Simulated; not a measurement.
Program: an electronic-structure code. Geometries: PBE0-D4/def2-TZVP. ΔE: electronic, gas phase. CCSD(T)/CBS is the MP2 limit (def2-TZVPP, def2-QZVPP) plus CCSD(T) − MP2 in def2-TZVPP, frozen cores. This one scheme is used for every species. Scalar relativity is left out up to krypton.

Consider the substitution at a C–Zn bond: `B[CH](C)[ZnH]` + H–F → `BC(C)F` + `[ZnH2]`.

| species | MP2/def2-TZVPP energy (Eh) |
| --- | --- |
| `B[CH](C)[ZnH]` | -1883.27579 |
| H–F | -100.33585 |
| `BC(C)F` | -204.10338 |
| `[ZnH2]` | -1779.45704 |

**Question.** Work out ΔE.

**Answer.** ΔE = (-204.10338) + (-1779.45704) − (-1883.27579) − (-100.33585) = 0.05122 Eh = +134.5 kJ/mol. CCSD(T)/CBS gives +122.2 kJ/mol.

Largest T1 diagnostic among the species: 0.016.

In def2-TZVPP, CCSD(T) changes the Hartree–Fock value by +57.9 kJ/mol (the triples alone add +8.5 kJ/mol) and MP2 by +74.6 kJ/mol. The D4 term adds +7.3 kJ/mol with B3LYP and +3.9 kJ/mol with PBE0; it sums over pairs of atoms, weighted by their polarisabilities, and B3LYP, whose exchange is more repulsive, gets the larger term.

B3LYP here is the variant with VWN-RPA as its local correlation; programs differ in this.

Wall times of runs on species here (2 to 10 atoms): CCSD(T)/def2-QZVPP single point, 0.75 s; CCSD(T)/def2-TZVPP single point (2 runs), 0.25 to 63 s each. They ran on 2 threads of Arm Neoverse V2 (where recorded). Some hosts were shared, so the times are rough. The program was a development build.
